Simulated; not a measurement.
Program: an electronic-structure code.

Input:

```yaml
crystal:
  periodic: [false, false, false]
  atoms:
    - { symbol: "N", position_ang: [0.861333, 0.393867, -1.247654] }
    - { symbol: Al, position_ang: [-0.038244, -0.498286, -0.006271] }
    - { symbol: O, position_ang: [0.682665, -1.758543, 0.899526] }
    - { symbol: Se, position_ang: [-2.38913, -0.248844, -0.01349] }
    - { symbol: Se, position_ang: [-1.353704, 0.843131, 1.843827] }
    - { symbol: H, position_ang: [0.427629, 0.975573, -1.954773] }
    - { symbol: H, position_ang: [1.869052, 0.497039, -1.275349] }
    - { symbol: H, position_ang: [1.238599, -2.432282, 0.504089] }
    - { symbol: H, position_ang: [-1.2096, 2.181945, 1.233097] }
basis:
  gaussian: { orbitals: def2-SVP }
hamiltonian:
  xc: pbe0
neb:
  order_check: false
  images: 5
  f_tol: 0.05
  max_iterations: 8
  optimiser: lbfgs
  climbing: true
  final_atoms:
    - { symbol: "N", position_ang: [0.8659874, 0.40800177, -1.25819708] }
    - { symbol: Al, position_ang: [-0.0172962, -0.48436428, -0.00619693] }
    - { symbol: O, position_ang: [0.73813524, -1.71461029, 0.91382814] }
    - { symbol: Se, position_ang: [-2.37399518, -0.26752879, -0.0105468] }
    - { symbol: Se, position_ang: [-1.34402193, 0.8306911, 1.84639682] }
    - { symbol: H, position_ang: [1.87465833, 0.5006181, -1.29341196] }
    - { symbol: H, position_ang: [0.43122695, 0.9904554, -1.96388044] }
    - { symbol: H, position_ang: [1.14701273, -2.48425742, 0.51513455] }
    - { symbol: H, position_ang: [-1.23310735, 2.1745944, 1.23987569] }
  initial_path: idpp
  relax_end_points: true
```

Launched with:

```bash
$ dft run input.yaml --threads 2 --pin off --max-ram 3072MiB --backend cpu --events-out ev --progress --plain --runs-dir out
```

Question: Does this input run?

Answer: The input was rejected before any iteration.

```
Error: invalid value for `basis.gaussian`: such a run doesn't read neb.relax_end_points; remove what it names
```

The PBE0/def2-SVP path search behind this (9 atoms in its input) lasted 0.03 s of wall time on 2 threads of AMD EPYC 9R14 (Zen 4). The host was shared, and the program was a development build.
